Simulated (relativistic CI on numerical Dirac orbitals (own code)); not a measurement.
## Slater and spin-orbit integrals, Ra⁶⁸⁺

Method of calculation: Dirac-Coulomb-Breit CI, orbitals from a KLI potential per configuration, model QED, unscaled Slater integrals (own radial code, finite nucleus).

Slater integrals F^k, G^k are unscaled and averaged over j, outside the closed core [Ne]; ζ comes from projecting the Hamiltonian with its Breit term on Σ l·s of the shell.

- 3s²3p⁶3d²: F^2(3d,3d) = 762390, F^4(3d,3d) = 493200, ζ(3d) = 550190 cm⁻¹; <r>(3d) = 0.1344, <r^2>(3d) = 0.02088 (bohr units).
- 3s²3p⁵3d³: ζ(3p) = 4.2615e+06, F^2(3d,3d) = 761640, F^4(3d,3d) = 492700, F^2(3p,3d) = 655320, G^1(3p,3d) = 688120, G^3(3p,3d) = 461480, ζ(3d) = 546860 cm⁻¹; <r>(3p) = 0.1495, <r^2>(3p) = 0.02601, <r>(3d) = 0.1345, <r^2>(3d) = 0.02092 (bohr units).
- 3s3p⁶3d³: F^2(3d,3d) = 761410, F^4(3d,3d) = 492540, G^2(3s,3d) = 546800, ζ(3d) = 548880 cm⁻¹; <r>(3s) = 0.1494, <r^2>(3s) = 0.02562, <r>(3d) = 0.1346, <r^2>(3d) = 0.02093 (bohr units).

(1) Give the Racah parameters of the d shell in 3s²3p⁶3d².

Averages of the first 10 configurations, taken without configuration mixing, which lowers the lowest level and can move excited configurations by several eV; other configurations of the list can lie among them:

```json
{"Configuration": "3s²3p⁶3d²", "Parity": "even", "States": "45", "Average energy above the lowest level (eV)": "212.5"}
{"Configuration": "3s²3p⁵3d³", "Parity": "odd", "States": "720", "Average energy above the lowest level (eV)": "938.3"}
{"Configuration": "3s3p⁶3d³", "Parity": "even", "States": "240", "Average energy above the lowest level (eV)": "1763.2"}
{"Configuration": "3s²3p⁶3d4s", "Parity": "even", "States": "20", "Average energy above the lowest level (eV)": "3237.9"}
{"Configuration": "3s²3p⁶3d4p", "Parity": "odd", "States": "60", "Average energy above the lowest level (eV)": "3556.0"}
{"Configuration": "3s²3p⁶3d4d", "Parity": "even", "States": "100", "Average energy above the lowest level (eV)": "3850.1"}
{"Configuration": "3s²3p⁵3d²4s", "Parity": "odd", "States": "540", "Average energy above the lowest level (eV)": "3950.8"}
{"Configuration": "3s²3p⁶3d4f", "Parity": "odd", "States": "140", "Average energy above the lowest level (eV)": "4028.3"}
{"Configuration": "3s²3p⁵3d²4p", "Parity": "even", "States": "1620", "Average energy above the lowest level (eV)": "4269.4"}
{"Configuration": "3s²3p⁵3d²4d", "Parity": "odd", "States": "2700", "Average energy above the lowest level (eV)": "4562.6"}
```

## Answers

(1) B = F²/49 − 5F⁴/441 = 9967 cm⁻¹ and C = 35F⁴/441 = 39143 cm⁻¹.

Cost: the calculation behind this took 1.2 s of wall time on one thread of Intel Xeon Platinum 8375C (Ice Lake). The host was shared with other jobs, which can slow a run.
